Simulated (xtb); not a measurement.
The xtb input:
```
$ xtb mol.xyz --gfn 2 --uhf 1 --opt vtight --json

# file mol.xyz
5

C     -0.03827507     0.26785068     0.99520946
C      0.02843880     0.27083290    -0.36217985
Cl     0.00786667    -1.16634829     1.90212926
Cl     0.02146051    -1.16696213    -1.23391006
Cl     0.02094200     1.75803398    -1.23973627
```

Question: What does this run give for the dipole moment, total energy at the end of the optimisation?

Answer: 
```json
{
  "dipole_moment": "1.57 D",
  "total_energy_at_the_end_of_the_optimisation": "-17.8205 Eh"
}
```
